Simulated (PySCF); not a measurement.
Co(Cp)(CO)2 (C₇H₅CoO₂), SMILES [O+]#[C-]->[Co+]<-[C-]#[O+].c1cc[cH-]c1 (of its parts, which are bonded in the computed structure), neutral, multiplicity 1. Atoms are numbered in the order given.

```xyz
15

Co     0.0929     0.0561     0.1058
C     -0.3781    -1.6369    -0.9949
C     -0.0142    -0.5986    -1.8893
C     -0.9038     0.4959    -1.6368
C     -1.8708     0.1000    -0.6438
C     -1.5349    -1.2085    -0.2333
H      0.1203    -2.6015    -0.8939
H      0.8101    -0.6107    -2.6011
H     -0.8730     1.4657    -2.1351
H     -2.6834     0.7153    -0.2591
H     -2.0415    -1.7964     0.5322
O      1.1239     2.6926     0.6148
C      0.7128     1.6303     0.4188
O      1.4559    -1.1289     2.3460
C      0.9089    -0.6484     1.4485
```
Charge 0, spin multiplicity 1.

Geometry optimised at r2SCAN-D4/def2-SVP. The multiplicity is an assumed one; no other spin state was optimised. The isomer is the one that the SMILES or the coordinates give; other isomers of the formula were not compared.

Level of theory: PySCF with KT2/pcSseg-1.

GIAO shieldings, no solvent; atoms listed in one row are averaged. δ = σ(ref) − σ: ¹³C against TMS (σ = 185.1 ppm); ¹H against TMS (σ = 31.47 ppm); ¹⁷O against H2O (σ = 330.4 ppm), references at their B3LYP-D3(BJ)/def2-TZVP geometries, non-relativistic.

```tsv
nucleus	atoms	count	δ (ppm)
¹³C	C13, C15	2	207.0
¹³C	C5	1	85.0
¹³C	C3	1	84.8
¹³C	C6	1	84.7
¹³C	C2	1	84.2
¹³C	C4	1	83.9
¹H	H8	1	5.52
¹H	H10	1	5.43
¹H	H11	1	5.16
¹H	H7	1	4.95
¹H	H9	1	4.71
¹⁷O	O12	1	406.5
¹⁷O	O14	1	404.4
```
